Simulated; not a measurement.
All-electron atom: Xe XIII in [Ar] 3d10 4s1.5 4p6 4d6 5p0.5 (fractional occupations, a model configuration). Calculated with a radial shooting solver on a logarithmic mesh with Libxc functionals: Dirac Kohn-Sham, PBE, spin-unpolarised, spherical densities, finite nucleus; open shells fill j = l - 1/2 first; Fermi nuclear charge, rms radius 4.7859 fm.

X-ray form factor f0, the Fourier transform of the density (f0(0) = 42):

| sin(theta)/lambda (1/angstrom) | f0 (electrons) |
|---|---|
| 0.05 | 41.787 |
| 0.1 | 41.162 |
| 0.15 | 40.167 |
| 0.2 | 38.863 |
| 0.25 | 37.325 |
| 0.3 | 35.629 |
| 0.4 | 32.045 |
| 0.5 | 28.571 |
| 0.6 | 25.481 |
| 0.8 | 20.770 |
| 1 | 17.649 |
| 1.25 | 14.823 |
| 1.5 | 12.400 |
| 2 | 8.521 |

The run behind this needed 0.11 s of wall time on one thread (processor not recorded).
